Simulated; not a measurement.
Ga(Cp) (C5H5Ga), SMILES [Ga+].c1cc[cH-]c1 (of its parts, which are bonded in the computed structure), neutral, multiplicity 1.

Coordinates come from a TPSSh-D3(BJ)/def2-SVP optimisation. The isomer is the one that the SMILES or the coordinates give; other isomers of the formula were not compared.

Two levels are set side by side: PBE/def2-SVPD and PBE0/def2-SVPD. Energy differences of separate SCF runs at the same geometry; the states with an electron removed or added have multiplicity 2 and 2. Differences are taken from unrounded values.

```csv
quantity,PBE0
vertical ionisation energy (eV),8.83
vertical singlet–triplet gap (eV),4.51
```

Problem. What does PBE give, and how far is it from PBE0? (Estimate from the structure and the level; the computed values follow.)

Solution. 
```csv
quantity,PBE,PBE minus PBE0
vertical ionisation energy (eV),8.82,-0.01
vertical singlet–triplet gap (eV),4.65,0.13
```
